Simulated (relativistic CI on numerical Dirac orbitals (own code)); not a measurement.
What each ingredient does to the levels of Rf78+

Base calculation: Dirac-Coulomb-Breit CI, orbitals from a KLI potential per configuration, a model potential for QED, unscaled Slater integrals.

Configuration list (outside the closed core [Ne]): 3s2 3p6 3d8, 3s2 3p5 3d9, 3s2 3p4 3d10, 3s 3p6 3d9, 3p6 3d10, 3s 3p5 3d10, 3s2 3p6 3d7 4s, 3s2 3p6 3d7 4p, 3s2 3p4 3d9 4s, 3s2 3p6 3d7 4d, 3s2 3p5 3d8 4s, 3s2 3p6 3d7 4f, 3s2 3p4 3d9 4p, 3s2 3p6 3d6 4s2, 3s2 3p5 3d8 4p, 3s2 3p4 3d9 4d. Levels of other configurations are missing.

Variants: (1) configuration mixing switched off; (2) one mean potential for all configurations. Shifts of the energy above 3s2 3p6 3d8 3F_4, in eV, for the lowest level and the first level of each name with at least 55 % of one term (blank where a level changes its place among those of its configuration and J or its character, or is not in the variant):

```tsv
Level	Base	Δ(1)	Δ(2)
3s2 3p6 3d8 3F_4	0.00	0.00	0.00
3s2 3p6 3d8 1S_0	48.50	+2.10	-0.01
3s2 3p6 3d8 3F_3	337.17	-0.15	+0.01
3s2 3p6 3d8 1G_4	358.26	-0.13	+0.01
3s2 3p6 3d8 3P_1	362.06	+0.31	+0.01
3s2 3p6 3d8 3F_2	685.46	+0.01	+0.03
3s2 3p6 3d8 3P_0	724.47	+1.23	+0.02
3s2 3p5 3d9 3F°_4	915.35	+0.13	-0.66
3s2 3p5 3d9 3D°_3	956.31	+0.84	-0.66
3s2 3p5 3d9 1P°_1	974.09	+1.65	-0.66
3s2 3p5 3d9 3P°_0	1289.19	+0.81	-0.66
3s2 3p4 3d10 3P_2	1882.37	-0.13	-1.20
3s2 3p4 3d10 1S_0	1915.50	-1.71	-1.19
3s2 3p5 3d9 3F°_2	3065.35	+0.42	-0.65
3s 3p6 3d9 3D_3	3166.26	-0.50	-0.55
3s 3p6 3d9 1D_2	3186.06	+1.11	-0.55
3s 3p6 3d9 3D_1	3509.03	-0.48	-0.55
3s2 3p4 3d10 3P_1	3688.30	-0.70	-1.25
3s2 3p4 3d10 1D_2	3709.83	-9.31	-1.22
3s2 3p6 3d7 4s 5F_4	3950.88	+0.22	-0.71
3s2 3p6 3d7 4s 3H_6	3971.06	-0.06	-0.77
3s2 3p6 3d7 4s 1H_5	3974.76	+0.12	-0.74
```

At this charge energies of transitions that change n are usually good to better than 1 %, and those within a shell (Δn = 0) to a few per cent.

Ionisation energy from the two ground configurations alone: base 10561.3 eV. The NIST ASD value (theoretical) is 10560 eV.

LS names give the leading component of a level, which can be under half, so a name can repeat, a term be missing and a line seem to break the LS rules.

Cost: 3 timed runs behind this needed 0.74 to 1.2 s of wall time each, on one thread (processor not recorded).
